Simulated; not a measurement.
Coherent X-ray form factor from a spherical all-electron density. Method: scalar-relativistic Kohn-Sham, SCAN, spin-unpolarised, spherical densities, finite nucleus; meta-GGA in the generalised Kohn-Sham scheme; Fermi nuclear charge, rms radius of each element as measured or else 0.836 A^(1/3) + 0.57 fm; computed with a radial shooting solver on a logarithmic mesh with Libxc functionals.

sin(theta)/lambda (1/angstrom),f0 (electrons)
0.05,83.846
0.1,80.777
0.15,76.667
0.2,72.321
0.25,68.181
0.3,64.372
0.4,57.617
0.5,51.734
0.6,46.620
0.8,38.484
1,32.334
1.25,26.276
1.5,21.627
2,16.054

The species is in the configuration that NIST lists as its ground one. Which atom or ion scatters so?

Answer. The radon ion Rn+, [Hg] 6p5. Extrapolating in s^2 from the first two rows gives f0(0) = 84.9, near the electron count 85; among species with that count, the fall with angle is slower the higher Z, and the table is that of Z = 86; from so few rows the species is fixed only to a neighbour or two.

The run behind this took 0.16 s on one thread (processor not recorded).
